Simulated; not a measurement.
One start relaxed at several levels (unnamed code in def2-TZVP with def2 ECPs; correlated levels with the program's default frozen cores; the program runs unrestricted): RbCl, multiplicity 3.

```xyz
2

Rb    -0.8442    -0.7228    -0.7807
Cl     0.8442     0.7228     0.7807
```
Charge 0, spin multiplicity 3.

MP2 started from a stationary point reached with r2SCANh/def2-TZVP with def2 ECPs; CCSD(T) started from a stationary point reached with r2SCANh/def2-TZVP with def2 ECPs. Bonds are judged by distance (1.2 times the sum of covalent radii, 1.32 for bridging hydrogen, 1.5 where pieces are held stiffly; atoms across a flat four-ring of two O, N, S or halogen bridges, and doubly bridged s-block atoms, are not joined).

The multiplicity alone is fixed; the levels may sit in different spatial states.

```json
[
 {"level": "r2SCANh", "first stationary point": "shallow minimum of a very loose contact (lowest mode 9 cm⁻¹)", "lowering from it (kcal/mol)": "0.0", "final structure": "separated Rb + Cl (closest contact Rb···Cl 5.0 Å)", "point group": "C∞v", "lowest mode (cm⁻¹)": "9", "rough cost (core-s, shared machine)": "100"},
 {"level": "CAM-B3LYP", "first stationary point": "shallow minimum of a very loose contact (lowest mode 9 cm⁻¹)", "lowering from it (kcal/mol)": "0.0", "final structure": "separated Rb + Cl (closest contact Rb···Cl 5.2 Å)", "point group": "C∞v", "lowest mode (cm⁻¹)": "9", "rough cost (core-s, shared machine)": "100"},
 {"level": "MP2", "first stationary point": "shallow minimum of a very loose contact (lowest mode 13 cm⁻¹)", "lowering from it (kcal/mol)": "0.0", "final structure": "separated Rb + Cl (closest contact Rb···Cl 5.0 Å)", "point group": "C∞v", "lowest mode (cm⁻¹)": "13", "rough cost (core-s, shared machine)": "30 (from a pre-relaxed start)"},
 {"level": "CCSD(T)", "first stationary point": "shallow minimum of a very loose contact (lowest mode 12 cm⁻¹)", "lowering from it (kcal/mol)": "0.0", "final structure": "separated Rb + Cl (closest contact Rb···Cl 5.0 Å)", "point group": "C∞v", "lowest mode (cm⁻¹)": "12", "rough cost (core-s, shared machine)": "3000 (from a pre-relaxed start)"}
]
```

Spin–orbit coupling is left out, which matters for heavy atoms. Which piece holds the spin is not read from the run. Distances between the pieces and their soft modes are only loosely converged.
r2SCANh: At this level the state lies 97.5 kcal/mol above the end found at multiplicity 1.
r2SCANh: At the end point <S²> = 2.01.
CAM-B3LYP: At this level the state lies 95.3 kcal/mol above the end found at multiplicity 1.
CAM-B3LYP: At the end point <S²> = 2.00.
MP2: At this level the state lies 95.8 kcal/mol above the end found at multiplicity 1.
MP2, CCSD(T): At the end point <S²> of the reference = 2.01.
CCSD(T): At this level the state lies 91.7 kcal/mol above the end found at multiplicity 1.
CCSD(T): Frozen orbitals beyond the core potentials: 5.
